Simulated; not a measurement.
Results of a calculation; reference values are marked as such.
Effect of the nuclear size on neutral tennessine, [Rn] 5f14 6d10 7s2 7p5. Level of theory: Dirac Kohn-Sham, relativistic LDA (MacDonald-Vosko exchange, VWN5 correlation), spin-unpolarised, spherical densities, finite nucleus; open shells fill j = l - 1/2 first; Fermi nuclear charge, rms radius 6.13 fm (a radial shooting solver on a logarithmic mesh with Libxc functionals). The rms radius is varied about that value; shifts are against it.

[
 {"rms radius (fm)": "5.0441", "total energy shift (eV)": "-1480", "density at nucleus (e/bohr^3)": "6.633e+07", "1s1/2 shift (meV)": "-507000", "2s1/2 shift (meV)": "-115000", "6s1/2 shift (meV)": "-656", "6p1/2 shift (meV)": "-115", "7s1/2 shift (meV)": "-106", "7p1/2 shift (meV)": "-11.0", "7p3/2 shift (meV)": "4.72"},
 {"rms radius (fm)": "5.7244", "total energy shift (eV)": "-551", "density at nucleus (e/bohr^3)": "5.812e+07", "1s1/2 shift (meV)": "-189000", "2s1/2 shift (meV)": "-42800", "6s1/2 shift (meV)": "-244", "6p1/2 shift (meV)": "-42.8", "7s1/2 shift (meV)": "-39.4", "7p1/2 shift (meV)": "-4.10", "7p3/2 shift (meV)": "1.76"},
 {"rms radius (fm)": "6.1289", "total energy shift (eV)": "0", "density at nucleus (e/bohr^3)": "5.412e+07", "1s1/2 shift (meV)": "0.000", "2s1/2 shift (meV)": "0.000", "6s1/2 shift (meV)": "0.000", "6p1/2 shift (meV)": "0.000", "7s1/2 shift (meV)": "0.000", "7p1/2 shift (meV)": "0.000", "7p3/2 shift (meV)": "0.000"},
 {"rms radius (fm)": "6.6008", "total energy shift (eV)": "641", "density at nucleus (e/bohr^3)": "5.008e+07", "1s1/2 shift (meV)": "220000", "2s1/2 shift (meV)": "49700", "6s1/2 shift (meV)": "283", "6p1/2 shift (meV)": "50.0", "7s1/2 shift (meV)": "45.8", "7p1/2 shift (meV)": "4.80", "7p3/2 shift (meV)": "-2.06"},
 {"rms radius (fm)": "7.2015", "total energy shift (eV)": "1450", "density at nucleus (e/bohr^3)": "4.572e+07", "1s1/2 shift (meV)": "499000", "2s1/2 shift (meV)": "113000", "6s1/2 shift (meV)": "641", "6p1/2 shift (meV)": "114", "7s1/2 shift (meV)": "104", "7p1/2 shift (meV)": "10.9", "7p3/2 shift (meV)": "-4.67"}
]

Slopes of the eigenvalues against <r^2> in GHz/fm^2, as finite differences over the two radii next to the reference (eigenvalue slopes, not the field-shift constants of lines): 1s1/2 9150000, 2s1/2 2070000, 6s1/2 11800, 6p1/2 2080, 7s1/2 1910, 7p1/2 199, 7p3/2 -85.4.

Cost: 5 timed runs behind this took 0.3 to 0.31 s of wall time each (median 0.3 s), on one thread (processor not recorded).
